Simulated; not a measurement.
Reactions of FH$_{3}$S$_{2}$Si, SMILES `F[SiH2]SS`.

Isolated molecules relaxed with PBE0-D4/def2-TZVP; ΔE leaves out vibrations. CCSD(T)/CBS adds triple-zeta CCSD(T) − MP2 to the extrapolated MP2 energy (def2 sets, frozen cores). This one scheme is used for every species. DFT in def2-TZVPP. For Ge outer-core shells are correlated without core-valence functions, which leaves a few kJ/mol of doubt a bond. Scalar relativity is left out up to krypton. Each species was taken in one conformer, which may not be the lowest.

```
                                                 reaction  PBE0-D4 (kcal/mol)
`F[SiH2]SS` + `[CH3][GeH3]` → `F[SiH2][CH2][GeH3]` + `SS`                13.4
                    `F[SiH2]SS` + H₂O → `O[SiH2]SS` + H–F                 8.3
                            `F[SiH2]SS` → `SS` + `F[SiH]`                66.5
  `F[SiH2]SS` + `N[SiH](O)O` → `O[SiH](O)N[SiH2]F` + `SS`                -2.5
                 `F[SiH2]SS` + CH₃SH → `SC[SiH2]SS` + H–F                31.9
```

Problem. Give the CCSD(T)/CBS values in the same order. (An estimate is asked.)

Solution. The calculation gave: 12.4, 8.8, 64.0, -3.9, 32.8 kcal/mol.

Largest T1 diagnostic: 0.015, for `F[SiH]`.

Wall-clock times of runs on species here: PBE0-D4/def2-TZVP vibrational analysis (10 runs), 0.8 s to 2.2 min each. They ran on 2 to 4 threads of various AMD EPYC, Arm Neoverse and Intel Xeon processors (where recorded). Some shared hosts; development build.
